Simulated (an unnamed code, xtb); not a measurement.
## Isomers of CH4BFGe in order of energy

9 gas-phase structures of CH4BFGe, found in a search over its isomers (lower ones may exist). Each was relaxed with GFN2-xTB; where two conformers were screened, the lower at r2SCAN-D4/def2-SVP is listed:

A. `C[B](F)[GeH]`, a singlet
B. `[CH3][Ge][BH]F`, a singlet
C. `B[CH2][Ge][F]`, a singlet
D. `C[BH][Ge][F]`, a singlet
E. `C=[BH-][GeH+][F]`, a singlet
F. `C[B](F)[GeH]`, a triplet
G. `[CH3][Ge][BH]F`, a triplet
H. `FB[CH2][GeH]`, a singlet
I. `C[BH][Ge][F]`, a triplet

**Question.** Make a reasoned guess at their ranking by r2SCAN-D4/def2-SVP single-point energy.

**Answer.** Calculated order at r2SCAN-D4/def2-SVP: H (0.0), A (19.4), C (44.7), F (49.1), B (61.5), G (86.9), D (94.4), I (122.7), E (148.7) kJ/mol.

Energies above the lowest of each column, in kJ/mol; the last columns are at PBE0-D3(BJ)/def2-SVP geometries and were run for some of them only (a dash: not run or not comparable):

```json
{"structure": "H", "GFN2-xTB": "61.5", "HF/STO-3G": "0.0", "r2SCAN-D4/def2-SVP": "0.0", "PBE0-D3(BJ)/def2-SVP": "0.0", "CCSD(T)/def2-TZVP": "0.0"}
{"structure": "A", "GFN2-xTB": "137.4", "HF/STO-3G": "5.6", "r2SCAN-D4/def2-SVP": "19.4", "PBE0-D3(BJ)/def2-SVP": "24.8", "CCSD(T)/def2-TZVP": "29.2"}
{"structure": "C", "GFN2-xTB": "0.0", "HF/STO-3G": "79.9", "r2SCAN-D4/def2-SVP": "44.7", "PBE0-D3(BJ)/def2-SVP": "48.6", "CCSD(T)/def2-TZVP": "31.3"}
{"structure": "F", "GFN2-xTB": "–", "HF/STO-3G": "5.5", "r2SCAN-D4/def2-SVP": "49.1", "PBE0-D3(BJ)/def2-SVP": "60.2", "CCSD(T)/def2-TZVP": "–"}
{"structure": "B", "GFN2-xTB": "140.4", "HF/STO-3G": "3.0", "r2SCAN-D4/def2-SVP": "61.5", "PBE0-D3(BJ)/def2-SVP": "65.6", "CCSD(T)/def2-TZVP": "–"}
{"structure": "G", "GFN2-xTB": "–", "HF/STO-3G": "14.9", "r2SCAN-D4/def2-SVP": "86.9", "PBE0-D3(BJ)/def2-SVP": "–", "CCSD(T)/def2-TZVP": "–"}
{"structure": "D", "GFN2-xTB": "89.7", "HF/STO-3G": "141.6", "r2SCAN-D4/def2-SVP": "94.4", "PBE0-D3(BJ)/def2-SVP": "–", "CCSD(T)/def2-TZVP": "–"}
{"structure": "I", "GFN2-xTB": "–", "HF/STO-3G": "185.3", "r2SCAN-D4/def2-SVP": "122.7", "PBE0-D3(BJ)/def2-SVP": "–", "CCSD(T)/def2-TZVP": "–"}
{"structure": "E", "GFN2-xTB": "166.0", "HF/STO-3G": "325.0", "r2SCAN-D4/def2-SVP": "148.7", "PBE0-D3(BJ)/def2-SVP": "–", "CCSD(T)/def2-TZVP": "–"}
```

CCSD(T)/def2-TZVP puts H lowest of those it was run on; GFN2-xTB picks C. Some further structures that were screened fall inside this span and aren't listed. Flexible structures stand in one conformer each, not always the lowest. Frequencies (PBE0-D3(BJ)/def2-SVP) were run for A, C, H alone. GFN2-xTB has no spin polarisation and isn't compared across spin states. Open shells are spin-unrestricted.

Over these structures GFN2-xTB departs from r2SCAN-D4/def2-SVP by 48.4 kJ/mol on average once a common shift is removed. The r2SCAN-D4/def2-SVP energy: about 1.5 s on a shared host (unnamed code).

Hardware used for the timed runs behind this: 2 threads of Arm Neoverse V2. The machines were shared with other jobs. The unnamed code was a development build.
